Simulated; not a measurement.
Coupled-cluster diagnostics for Me2Al(BH4) (C₂H₁₀AlB).

Geometry of the singlet (r2SCAN-D4/def2-SVP):

| atom | x (Å) | y (Å) | z (Å) |
| --- | --- | --- | --- |
| Al1 | -0.160 | 0.081 | -0.021 |
| C2 | -0.135 | 2.024 | -0.149 |
| C3 | -1.725 | -1.076 | -0.093 |
| H4 | 1.209 | -0.640 | -0.887 |
| B5 | 1.778 | -0.907 | 0.231 |
| H6 | 1.013 | -0.497 | 1.176 |
| H7 | 0.886 | 2.438 | -0.102 |
| H8 | -0.592 | 2.374 | -1.091 |
| H9 | -0.717 | 2.489 | 0.667 |
| H10 | -2.261 | -0.969 | -1.052 |
| H11 | -1.469 | -2.141 | 0.025 |
| H12 | -2.454 | -0.820 | 0.696 |
| H13 | 1.838 | -2.111 | 0.320 |
| H14 | 2.789 | -0.245 | 0.281 |

Correlated methods freeze 8 core orbitals.

Estimate the CCSD(T) correlation energy, the shares of MP2 and (T), T1 and the reference's ⟨S²⟩ for: charge 0, singlet, own geometry in def2-TZVPP; and the rough time on 4 threads of Arm Neoverse V2 on a shared host.


| state | basis | correlation (eV) | MP2 share (%) | (T) share (%) | T1 | ⟨S²⟩ (pure) | wall time |
| --- | --- | --- | --- | --- | --- | --- | --- |
| charge 0, singlet, own geometry | def2-TZVPP | -18.252 | 87.7 | 3.4 | 0.010 | 0.00 (0.00) | 8 min |
Customary marks for T1 are 0.02 (closed shells), 0.045 (open shells) and about 0.05 (3d metals). T1 stays under 0.02 throughout.
